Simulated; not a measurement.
# Ligand exchange: GaH2F + C3H5Al → GaH3 + C3H4AlF

Gas-phase species: GaH2F `[F][GaH2]`, singlet; C3H5Al `C#[C][AlH][CH3]`, singlet; GaH3 `[GaH3]`, singlet; C3H4AlF `C#[C][Al]([CH3])[F]`, singlet. The partners trade F for H: Ga–F and Al–H bonds give way to Ga–H and Al–F.

Shapes, held fixed at every level: PBE0-D4/def2-TZVP. Programs: an electronic-structure code. Electronic energies: no zero-point or thermal term.

```tsv
level	kind	ΔE (kJ/mol)	less CCSD(T)/def2-TZVPP
SPW92/def2-TZVPP	LDA	-88.7	+1.9
PBE-D4/def2-TZVPP	GGA	-84.5	+6.1
r2SCAN-D4/def2-TZVPP	meta-GGA	-89.6	+1.0
r2SCAN0-D4/def2-TZVPP	global hybrid	-92.3	-1.7
wB97M-V/def2-TZVPP	range-separated hybrid	-91.1	-0.5
CCSD(T)/def2-SVP	coupled cluster or CI	-84.0	+6.6
CCSD/def2-SVP	coupled cluster or CI	-85.0	+5.6
CCSD(T)/def2-TZVPP	coupled cluster or CI	-90.6	0.0
```

The highest level, CCSD(T)/def2-TZVPP, gives ΔE = -90.6 kJ/mol; the levels span -92.3 to -84.0. The column of differences is taken from that level and isn't an error. No measured value is set beside it here. Relativity is left out for Ga. Outer-core shells of Ga are correlated, in sets that cover them unevenly.

Timing: 30 timed runs behind this (inputs of 4 to 9 atoms) took 0.4 to 55 s of wall time each (median 2.8 s), on 2 threads of AMD EPYC 7R13 (where recorded), plus one NVIDIA H100 GPU for one of the runs. Some hosts and some GPUs were shared, so the times are rough. The program was a development build.
